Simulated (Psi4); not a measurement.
Input for Psi4:
```
memory 2 GB

molecule mol {
0 1
  F     1.404115   -0.282840   -1.021312
  C     0.767125   -0.061688    0.122481
  F     1.243441    1.055497    0.659089
  F     1.026413   -1.068100    0.948818
  C    -0.767125    0.061688   -0.122481
  F    -1.026413    1.068100   -0.948818
  F    -1.243441   -1.055497   -0.659089
  F    -1.404115    0.282840    1.021312
}

set basis sto-3g
set reference rhf
set freeze_core true
set mp2_type conv
set scf_type pk
set puream true
set d_convergence 1e-8

energy('mp2')
print_variables()
```

Task: What does this run give for the nuclear repulsion energy, total energy, MP2 correlation energy, number of basis functions?

Result: 
| Property | Value |
|---|---|
| nuclear repulsion energy | 461.9303 Eh |
| total energy | -663.2281 Eh |
| MP2 correlation energy | -0.1857 Eh |
| number of basis functions | 40 |
